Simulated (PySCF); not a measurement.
Cards and structures have been mixed up. Pair them.

Structures:
1. `OB1NN=Cc2ccccc21`
2. `O[Si@]([SiH3])([GeH3])CCl`
3. `FC(F)(F)C(C(F)(F)F)C(F)(F)F`
4. `[C-]#[N+][Ga]` [singlet]

Card P (geometry PBE0-D3(BJ)/def2-SVP):
- Rotational constants A, B, C: 1.051, 0.939, 0.595 GHz
- Static isotropic polarisability (wB97X-D/def2-SVPD): 121.5 au
- Dipole moment (wB97X-D/def2-SVPD): 1.09 D
- Vertical ionisation energy (ΔSCF wB97X-D/def2-SVPD): 9.45 eV
- HOMO energy (wB97X-D/def2-SVPD): -9.41 eV
- Isotropic shieldings of nuclei other than C and H, by class (GIAO PBE0/pcSseg-1): 314 (1 O), 334 (1 Si), 461 (1 Si), 917 (1 Cl), 1679 (1 Ge) ppm

Card Q (geometry PBE0-D3(BJ)/def2-TZVP):
* Rotational constant B (linear): 4.010 GHz
* Point group: C∞v
* HOMO energy (B97-2/pcSseg-2): -7.50 eV
* Isotropic shieldings of nuclei other than C and H, by class (GIAO B97-2/pcSseg-2): -17 (1 N), 1943 (1 Ga) ppm
* 13C chemical shifts (computed TMS as zero) by class (GIAO B97-2/pcSseg-2): 177.9 (1 C) ppm

Card R (geometry PBE0-D3(BJ)/def2-SVP):
- Rotational constants A, B, C: 0.911, 0.910, 0.593 GHz
- Static isotropic polarisability (wB97X-D/def2-SVPD): 55.3 au
- Lowest singlet excitation (TDDFT wB97X-D/def2-SVPD): 11.48 eV (108 nm, f = 0.008 summed over 2 states within 0.01 eV)
- Dipole moment (wB97X-D/def2-SVPD): 1.38 D
- HOMO energy (wB97X-D/def2-SVPD): -13.73 eV

Card S (geometry PBE0-D3(BJ)/def2-SVP):
* Rotational constants A, B, C: 1.967, 1.054, 0.686 GHz
* Static isotropic polarisability (wB97X-D/def2-SVPD): 111.7 au
* Strongest line among the 10 lowest singlet transitions (TDDFT wB97X-D/def2-SVPD): S9 at 6.79 eV (183 nm, f = 0.486)
* HOMO energy (wB97X-D/def2-SVPD): -8.32 eV
* 13C chemical shifts (computed TMS as zero) by class (GIAO PBE0/pcSseg-1): 141.7 (1 C), 139.4 (1 C), 136.7 (1 C), 133.3 (1 C), 132.7 (1 C), 132.7 (1 C), 131.4 (1 C) ppm
* Dipole moment (wB97X-D/def2-SVPD): 2.67 D
* Lowest triplet excitation (Tamm–Dancoff) (TDA wB97X-D/def2-SVPD): 3.35 eV

Each SMILES stands for a single optimised conformer of the isolated species, non-relativistic unless stated; the electronic structure was computed with PySCF and density fitting. NMR classes are plain means over equivalent atoms (diastereotopic ones count apart unless rotation or inversion swaps them), as if these changed places fast.

Question: Which card belongs to which structure?

Answer: P = 2, Q = 4, R = 3, S = 1. What ties each card to its structure:
- 1 (card S), C7H7BN2O, monoisotopic mass 146.1 u, 11 heavy atoms: 7 C in 7 classes; the least shielded carbon (141.7 ppm) is an unsaturated ring CH carbon; an asymmetric top with C = 0.686 GHz; polarisability 111.7 au for 76 electrons; dipole 2.67 D.
- 2 (card P), CH9ClGeOSi2, monoisotopic mass 201.9 u, 6 heavy atoms: an asymmetric top with C = 0.595 GHz; polarisability 121.5 au for 100 electrons, the largest shown; dipole 1.09 D.
- 3 (card R), C4HF9, monoisotopic mass 220.0 u, 13 heavy atoms: an oblate symmetric top (constants that symmetry makes equal differ by optimisation noise) with C = 0.593 GHz, the lowest such constant on the cards; polarisability 55.3 au for 106 electrons, the smallest shown; dipole 1.38 D.
- 4 (card Q), CGaN, monoisotopic mass 94.9 u, 3 heavy atoms: 1 C in 1 class; point group C∞v; a linear rotor with B = 4.010 GHz, the highest such constant on the cards.

Wall times: B97-2/pcSseg-2 NMR shielding (3 atoms), 4.2 s; PBE0-D3(BJ)/def2-TZVP geometry optimisation (3 atoms), 9.3 s; PBE0/pcSseg-1 NMR shielding (2 runs, 15 to 18 atoms), 31 to 38 s each; TDDFT wB97X-D/def2-SVPD (3 runs, 14 to 18 atoms), 1.8 to 2.9 min each; PBE0-D3(BJ)/def2-SVP geometry optimisation (3 runs, 14 to 18 atoms), 2.7 to 6.5 min each. They ran on one thread of Arm Neoverse V1 or Arm Neoverse V2 (where recorded). The times give a sense of scale, and aren't a controlled comparison. Some hosts were shared with other jobs.
